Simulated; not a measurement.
Reactions of `N[CH2][GeH2][NH2]`.

Calculated with an electronic-structure code (gas phase, PBE0-D4/def2-TZVP geometries, no zero-point term in ΔE). CBS: MP2 limit from def2 TZ/QZ plus the TZ coupled-cluster correction, frozen cores. This one scheme is used for every species. For Ge outer-core shells are correlated without core-valence functions, which leaves a few kJ/mol of doubt a bond. Scalar relativity is left out up to krypton. Each species was taken in one conformer, which may not be the lowest.

```
                                                                        reaction  MP2/CBS(def2) (eV)  HF/CBS(def2) (eV)
                         `N[CH2][GeH2][NH2]` + SiH₄ → `N[CH2][GeH2][SiH3]` + NH₃               -0.17               0.02
         `N[CH2][GeH2][NH2]` + `N[SiH](O)F` → `[NH2][GeH2][O][SiH](N)F` + CH₃NH₂               -0.83              -1.03
  `N[CH2][GeH2][NH2]` + `[NH2][GeH2][OH]` → `[NH2][GeH2][O][GeH2][NH2]` + CH₃NH₂               -0.86              -1.01
                           `N[CH2][GeH2][NH2]` + H–F → `[NH2][GeH2][CH2]F` + NH₃                0.30               0.02
                           `N[CH2][GeH2][NH2]` + CH₄ → `[CH3][GeH2][CH2]N` + NH₃                0.18               0.29
                 `N[CH2][GeH2][NH2]` + `FB[SiH3]` → `NC[SiH2]BF` + `[NH2][GeH3]`                0.00              -0.05
                       `N[CH2][GeH2][NH2]` + `FCS` → `[NH2][GeH2][S]CF` + CH₃NH₂               -0.85              -0.84
`N[CH2][GeH2][NH2]` + `[NH2][GeH2][NH2]` → `[NH2][GeH2][NH][GeH2][NH2]` + CH₃NH₂               -0.52              -0.58
                          `N[CH2][GeH2][NH2]` + HCl → `[NH2][GeH2][CH2]Cl` + NH₃               -0.29              -0.22
                               `N[CH2][GeH2][NH2]` + H₂ → `[NH2][GeH3]` + CH₃NH₂               -0.30              -0.70
```

(1) Give the CCSD(T)/CBS values in the same order. (An estimate is asked.)

Largest T1 diagnostic: 0.014, for `FB[SiH3]`.

Answers

(1) The calculation gave: -0.20, -0.84, -0.86, 0.22, 0.18, -0.01, -0.81, -0.51, -0.26, -0.37 eV.

Wall-clock times of runs on species here (2 to 14 atoms): PBE0-D4/def2-TZVP relaxation (23 runs), 0.15 to 68 s each on 2 to 4 threads, plus one NVIDIA H100 GPU for 4 of the runs; PBE0-D4/def2-TZVP vibrational analysis (14 runs), 0.15 s to 1.9 min each on 2 to 4 threads. They ran on various AMD EPYC and Arm Neoverse processors (where recorded). Some hosts and some GPUs were shared, so the times are rough. The program was a development build.
